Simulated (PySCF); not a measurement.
CH₂ClFO₂Si, SMILES O(C=O)[Si@@H](F)Cl. Heavy atoms are numbered as in [O:1]=[CH:2][O:3][Si@@H:4]([F:5])[Cl:6]. Hydrogens are named by the atom that carries them.

Geometry optimised at B3LYP-D3(BJ)/def2-SVP. The structure was generated by enumeration; whether it is a known compound was not checked. Other conformers were not sampled.

The numbers are results of ωB97X/def2-TZVP (PySCF), not measurements.

ESP charges are fitted to the potential on shells at 1.4 to 2.0 van der Waals radii. Atomic charges (e), one atom of each kind:

| atom | ESP fit | Löwdin | Mulliken | meta-Löwdin | IAO |
|---|---|---|---|---|---|
| O1 | -0.43 | 0.12 | (withheld) | -0.41 | -0.42 |
| C2 (CH) | 0.54 | -0.43 | (withheld) | 0.45 | 0.44 |
| O3 | -0.34 | 0.12 | -0.35 | -0.58 | -0.62 |
| Si4 (SiH) | 0.42 | -0.19 | (withheld) | 1.29 | 1.42 |
| F5 | -0.17 | 0.02 | -0.29 | -0.49 | -0.52 |
| Cl6 | -0.08 | 0.28 | -0.18 | -0.27 | -0.30 |
| H on C2 | 0.05 | 0.12 | 0.12 | 0.11 | 0.14 |
| H on Si4 | 0.01 | -0.03 | (withheld) | -0.10 | -0.14 |

Fill in the missing entries. (The exact figures need the calculation; the answer reports its results.)


- O1, Mulliken: -0.30
- C2 (CH), Mulliken: 0.27
- Si4 (SiH), Mulliken: 0.73
- H on Si4, Mulliken: -0.01

Give the Mayer and Wiberg (Löwdin basis) orders of the bonds. (Estimate from the structure and the level; the computed values follow.)


```csv
bond,Mayer,Wiberg
O1–C2,2.05,2.82
C2–O3,1.08,1.70
O3–Si4,1.04,1.40
Si4–F5,1.14,1.74
Si4–Cl6,1.23,1.88
```
